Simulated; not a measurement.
The numbers below are computed, except where a source is named.
The hassium ion Hs4+, 104 electrons, occupied as [Rn] 5f14 6d4. Level of theory: scalar-relativistic Kohn-Sham, PBE, spin-polarised, spherical densities, finite nucleus; open shells are filled with parallel spins first (spin-orbit coupling, left out, can overturn this in heavy ions); Fermi nuclear charge, rms radius 5.97 fm (estimated from 0.836 A^(1/3) + 0.57 fm) (a radial shooting solver on a logarithmic mesh with Libxc functionals).

Radial electron density D(r) = 4 pi r^2 rho(r):

```
   r/bohr * D(r) (the largest magnitude, 222, reaches the edge; | marks zero)
0.0006232 |       *
0.0007255 |         *
0.0008446 |          *
0.0009754 |            *
 0.001136 |              *
 0.001322 |                 *
 0.001527 |                   *
 0.001777 |                      *
 0.002069 |                         *
 0.002409 |                            *
 0.002782 |                               *
 0.003239 |                                  *
  0.00377 |                                     *
 0.004354 |                                       *
 0.005069 |                                        *
 0.005901 |                                        *
 0.006815 |                                        *
 0.007934 |                                       *
 0.009236 |                                     *
  0.01067 |                                   *
  0.01242 |                                  *
  0.01446 |                                  *
   0.0167 |                                    *
  0.01944 |                                        *
  0.02263 |                                              *
  0.02613 |                                                   *
  0.03042 |                                                      *
  0.03541 |                                                      *
   0.0409 |                                                   *
  0.04761 |                                              *
  0.05543 |                                           *
  0.06453 |                                            *
  0.07452 |                                                *
  0.08676 |                                                     *
    0.101 |                                                     *
   0.1166 |                                                *
   0.1358 |                                        *
   0.1581 |                                    *
   0.1826 |                                     *
   0.2125 |                                         *
   0.2474 |                                        *
   0.2858 |                                 *
   0.3327 |                       *
   0.3873 |                *
   0.4473 |               *
   0.5207 |                *
   0.6061 |               *
      0.7 |            *
    0.815 |         *
   0.9487 |      *
    1.096 |    *
    1.276 |   *
    1.485 |  *
    1.729 | *
    1.996 |*
    2.324 *
    2.706 *
    3.125 *
    3.638 *
    4.235 *
    4.891 *
    5.694 *
```

D(r) has 5 maxima, at r = 0.00585, 0.0330, 0.0955, 0.225, 0.521 bohr, and minima at 0.0131, 0.0586, 0.163, 0.437 bohr, inside which lie 1.79, 10.58, 30.25, 62.87 electrons.

The calculation behind this needed 0.46 s (wall time) on one thread of Arm Neoverse N1. The host was shared with other jobs, which can slow a run.
